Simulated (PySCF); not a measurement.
A series of derivatives of FCC1CN[SiH2]N1

Parent skeleton `[F:1][CH2:2][CH:3]1[CH2:4][NH:5][SiH2:6][NH:7]1`; one hydrogen on atom 6 is replaced by X. Hydrogens on one atom are averaged.

- geometry from GFN2-xTB
- σ from GIAO-PBE0/pcSseg-1
- code: PySCF 2.14
- no relativistic terms, one computed conformer, rapidly exchanging positions averaged, isolated molecule

Referencing at the same level of theory: CFCl3 for $^{19}$F; $^{13}$C and $^{29}$Si and $^{1}$H vs TMS; NH3 for $^{15}$N.

**Question.** Give δ (ppm) for X = CH3, CHF2, NHCH3, C2H5, allyl, NHSiH3, vinyl, propynyl, F.

**Answer.** 
```tsv
X	SMILES	F1	C2	C3	C4	N5	Si6	N7	H(C2)	H(C3)
CH3	C[Si@@H]1NC[C@@H](CF)N1	-251.9	94.4	58.8	46.8	29.9	-7.5	38.9	4.49	3.99
CHF2	FC[C@@H]1CN[Si@H](C(F)F)N1	-256.7	92.8	57.2	46.6	23.4	-25.6	29.3	4.57	3.72
NHCH3	CN[Si@@H]1NC[C@@H](CF)N1	-258.3	91.5	57.5	46.7	35.6	-24.6	38.9	4.50	3.58
C2H5	CC[Si@@H]1NC[C@H](CF)N1	-253.8	92.6	57.0	52.8	25.3	-3.2	36.4	4.61	3.78
allyl	C=CC[Si@@H]1NC[C@H](CF)N1	-258.5	93.0	57.9	47.3	29.0	-7.3	37.1	4.58	3.63
NHSiH3	FC[C@@H]1CN[Si@H](N[SiH3])N1	-243.9	87.3	56.0	47.0	35.2	-27.3	37.9	4.37	3.42
vinyl	C=C[Si@@H]1NC[C@@H](CF)N1	-252.4	94.1	59.2	47.1	29.0	-14.2	44.1	4.54	4.02
propynyl	CC#C[Si@@H]1NC[C@@H](CF)N1	-264.6	86.9	59.0	46.6	29.8	-41.3	39.8	4.58	3.68
F	FC[C@@H]1CN[Si@@H](F)N1	-270.9	93.5	56.3	44.9	34.7	-30.1	46.5	4.33	3.51
```

**Question.** Which position responds most, and to which substituents?

**Answer.** Si6: from -41.3 ppm with propynyl to -3.2 ppm with C2H5.

Unscaled 19F shifts against computed CFCl3 carry errors that often reach 10 to 50 ppm. Experimental scales use liquid or dissolved standards, which lie at an offset from isolated NH3 (liquid NH3: subtract about 20 ppm).

Timing: 9 timed runs behind this (PBE0/pcSseg-1 NMR shielding; inputs of 16 to 23 atoms) took 43 s to 1.9 min of wall time each (median 78 s), on one thread of various Arm Neoverse and Intel Xeon processors. The hosts were shared, so the times are rough.
